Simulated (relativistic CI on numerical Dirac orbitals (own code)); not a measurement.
**Line list: Forbidden lines, Rg47+**

Method of calculation: Dirac-Coulomb-Breit CI, orbitals from a KLI potential per configuration, QED by a radiative potential, unscaled Slater integrals (own radial code, finite nucleus).

Configuration list (outside the closed core [Kr] 4d10): 4f¹⁴5s²5p², 4f¹⁴5s²5p5d, 4f¹⁴5s5p³, 4f¹⁴5s²5d², 4f¹⁴5p⁴, 4f¹⁴5s²5p5f, 4f¹⁴5s5p²5d, 4f¹⁴5s²5p5g, 4f¹⁴5s²5f², 4f¹⁴5s5p²5f, 4f¹⁴5p²5d², 4f¹²5s²5p⁴, 4f¹⁴5s²5d5f, 4f¹⁴5s5p²5g, 4f¹⁴5s²5p6s, 4f¹⁴5s5p5d², 4f¹⁴5p³5d, 4f¹³5s²5p³, 4f¹⁴5s²5g², 4f¹⁴5s²5d6s, 4f¹³5s5p⁴, 4f¹⁴5p²5f², 4f¹⁴5s²5d5g, 4f¹⁴5s²5p6p, 4f¹⁴5s5p5d5f, 4f¹⁴5p³5f, 4f¹⁴5s²5f6s, 4f¹⁴5s5p5d6s, 4f¹⁴5p³6s, 4f¹⁴5p²5g², 4f¹³5s²5p5d², 4f¹³5s5p³5d, 4f¹⁴5s5p²6s, 4f¹⁴5s²5p6d, 4f¹³5s²5p²5d, 4f¹⁴5s²5f5g. Levels of other configurations are missing.

| λ vac (nm) | Lower | Upper | Type | A (s⁻¹) | E lower (eV) | E upper (eV) |
| --- | --- | --- | --- | --- | --- | --- |
| 1.6351 | 4f¹⁴5s²5p² ¹D2 [3] | 4f¹³5s²5p³ ³G3 [185] | E2 | 7.75e+07 | 253.59 | 1011.86 |
| 1.6482 | 4f¹⁴5s²5p² ¹D2 [3] | 4f¹³5s²5p³ ³P0 [181] | E2 | 2.60e+08 | 253.59 | 1005.84 |
| 1.6541 | 4f¹⁴5s²5p² ³P0 [1] | 4f¹³5s²5p³ ³F2 [42] | E2 | 2.10e+08 | 0.00 | 749.55 |
| 1.6551 | 4f¹⁴5s²5p² ³P1 [2] | 4f¹³5s²5p³ ³G3 [170] | E2 | 5.08e+07 | 250.07 | 999.20 |
| 1.6555 | 4f¹⁴5s²5p² ³P1 [2] | 4f¹³5s²5p³ ⁵F1 [169] | E2 | 1.73e+08 | 250.07 | 999.01 |
| 1.7065 | 4f¹⁴5s²5p² ³P1 [2] | 4f¹³5s²5p³ ³D3 [153] | E2 | 5.00e+07 | 250.07 | 976.60 |
| 1.7131 | 4f¹⁴5s²5p² ¹D2 [3] | 4f¹³5s²5p³ ³G4 [154] | E2 | 3.21e+07 | 253.59 | 977.34 |
| 1.7222 | 4f¹⁴5s²5p² ³P1 [2] | 4f¹³5s²5p³ ¹D2 [150] | E2 | 1.74e+08 | 250.07 | 969.99 |
| 1.7242 | 4f¹⁴5s²5p² ³P1 [2] | 4f¹³5s²5p³ ¹P1 [148] | E2 | 1.99e+08 | 250.07 | 969.16 |
| 1.7306 | 4f¹⁴5s²5p² ¹D2 [3] | 4f¹³5s²5p³ ¹D2 [150] | E2 | 4.11e+08 | 253.59 | 969.99 |
| 1.7311 | 4f¹⁴5s²5p² ¹D2 [3] | 4f¹³5s²5p³ ¹F3 [149] | E2 | 6.88e+08 | 253.59 | 969.80 |
| 1.7315 | 4f¹⁴5s²5p5d ³F°2 [6] | 4f¹³5s²5p²5d ³P°0 [307] | E2 | 7.76e+08 | 416.77 | 1132.82 |
| 1.7327 | 4f¹⁴5s²5p² ¹D2 [3] | 4f¹³5s²5p³ ¹P1 [148] | E2 | 1.77e+08 | 253.59 | 969.16 |
| 1.7332 | 4f¹⁴5s²5p² ³P1 [2] | 4f¹³5s²5p³ ³F2 [140] | E2 | 4.25e+08 | 250.07 | 965.42 |
| 1.7339 | 4f¹⁴5s²5p² ³P1 [2] | 4f¹³5s²5p³ ³F3 [139] | E2 | 6.92e+08 | 250.07 | 965.15 |
| 1.7339 | 4f¹⁴5s²5p² ¹D2 [3] | 4f¹³5s²5p³ ³F4 [145] | E2 | 6.54e+08 | 253.59 | 968.65 |
| 1.7410 | 4f¹⁴5s²5p² ³P0 [1] | 4f¹³5s²5p³ ³D2 [31] | E2 | 7.80e+08 | 0.00 | 712.13 |
| 1.7455 | 4f¹⁴5s²5p² ¹D2 [3] | 4f¹³5s²5p³ ³F4 [136] | E2 | 1.04e+08 | 253.59 | 963.91 |
| 2.0572 | 4f¹⁴5s²5p² ¹D2 [3] | 4f¹⁴5s²5p6p ³P0 [82] | E2 | 4.99e+09 | 253.59 | 856.27 |
| 2.5025 | 4f¹⁴5s²5p² ³P1 [2] | 4f¹³5s²5p³ ³D1 [40] | E2 | 5.37e+07 | 250.07 | 745.51 |
| 2.5071 | 4f¹⁴5s²5p² ¹D2 [3] | 4f¹³5s²5p³ ³G4 [41] | E2 | 6.68e+07 | 253.59 | 748.11 |
| 4.6852 | 4f¹⁴5s²5p² ³P1 [2] | 4f¹⁴5s²5p² ¹S0 [11] | M1 | 1.41e+08 | 250.07 | 514.70 |
| 4.8337 | 4f¹⁴5s²5p² ³P1 [2] | 4f¹⁴5s²5p² ³P2 [10] | M1 | 6.54e+07 | 250.07 | 506.58 |
| 4.8892 | 4f¹⁴5s²5p² ³P0 [1] | 4f¹⁴5s²5p² ¹D2 [3] | E2 | 3.18e+07 | 0.00 | 253.59 |
| 4.9002 | 4f¹³5s²5p³ ³D2 [31] | 4f¹³5s²5p³ ³F3 [139] | M1 | 7.62e+07 | 712.13 | 965.15 |
| 4.9008 | 4f¹⁴5s²5p² ¹D2 [3] | 4f¹⁴5s²5p² ³P2 [10] | E2 | 5.65e+07 | 253.59 | 506.58 |
| 4.9008 | 4f¹⁴5s²5p² ¹D2 [3] | 4f¹⁴5s²5p² ³P2 [10] | M1 | 6.48e+07 | 253.59 | 506.58 |
| 4.9137 | 4f¹³5s²5p³ ³G5 [30] | 4f¹³5s²5p³ ⁵F5 [135] | M1 | 8.92e+07 | 711.29 | 963.61 |
| 4.9579 | 4f¹⁴5s²5p² ³P0 [1] | 4f¹⁴5s²5p² ³P1 [2] | M1 | 8.38e+07 | 0.00 | 250.07 |
| 5.0556 | 4f¹⁴5s²5p5d ³F°3 [9] | 4f¹⁴5s²5p5d ³F°4 [33] | M1 | 6.39e+07 | 468.87 | 714.11 |

Terms are leading LS components. Brackets give the number of a level in order of energy, since labels repeat. The list gives strong lines, with weight on those to low levels, among the lowest 400 of 3099 levels, so that lines to higher ones, which can be the strongest, are missing. Levels whose partners in the same complex of configurations lie outside the list can be far off, and so can their lines. Rates are taken at the computed energies, electric ones in the length gauge.

At this charge energies of transitions that change n are usually good to better than 1 %, and those within a shell (Δn = 0) to a few per cent.

LS names give the leading component of a level, which can be under half, so a name can repeat, a term be missing and a line seem to break the LS rules.

Cost: the run behind this took 4.8 s of wall time on one thread (processor not recorded).
